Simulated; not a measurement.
Po27+, configuration [Kr] 4d10 4f11. Calculated with a radial shooting solver on a logarithmic mesh with Libxc functionals: scalar-relativistic Kohn-Sham, PBE, spin-polarised, spherical densities, finite nucleus; open shells are filled with parallel spins first (spin-orbit coupling, left out, can overturn this in heavy ions); Fermi nuclear charge, rms radius 5.5628 fm.

Normalised radial functions P(r) = r R(r), r in bohr:

```
   r/bohr * 4s down, o 4f up, + 5s down (the largest magnitude, 1.86, reaches the edge; | marks zero, & curves that meet)
 0.001005                             o +*
 0.001308                             o + *
  0.00169                             o  + *
   0.0022                             o  + *
 0.002842                             o  +  *
 0.003701                             o   +  *
 0.004781                             o   +  *
 0.006225                             o   +   *
 0.008042                             o   +  *
  0.01047                             o  +  *
  0.01353                             o + *
  0.01761                             &
  0.02275                         * + o
  0.02963                    *   +    o
  0.03827                 *     +     o
  0.04983                  *    +     |o
  0.06437                        * +  | o
  0.08382                             |  +o*
   0.1083                             |     o +      *
    0.141                             |       +  o    *
   0.1821                             |+   *          o
   0.2371               *    +        |                     o
   0.3063  *             +            |                       o
   0.3989  *                       +  |                      o
   0.5152            *                |            +   o
   0.6709                       *     |         o          +
   0.8667                            *|   o            +
    1.128                             *o     +
    1.458                             & +
    1.898                             &
```

4s down: eigenvalue -1703.2 eV, 3 radial nodes at r = 0.0180, 0.0737, 0.197 bohr, <r> = 0.364 bohr, 90 % of the charge inside 0.519 bohr. 4f up: eigenvalue -921.16 eV, 0 radial nodes, <r> = 0.390 bohr, 90 % of the charge inside 0.597 bohr. 5s down (empty): eigenvalue -818.52 eV, 4 radial nodes at r = 0.0180, 0.0727, 0.187, 0.421 bohr, <r> = 0.700 bohr, 90 % of the charge inside 0.975 bohr.

Cost: the calculation behind this took 0.22 s of wall time on one thread (processor not recorded).
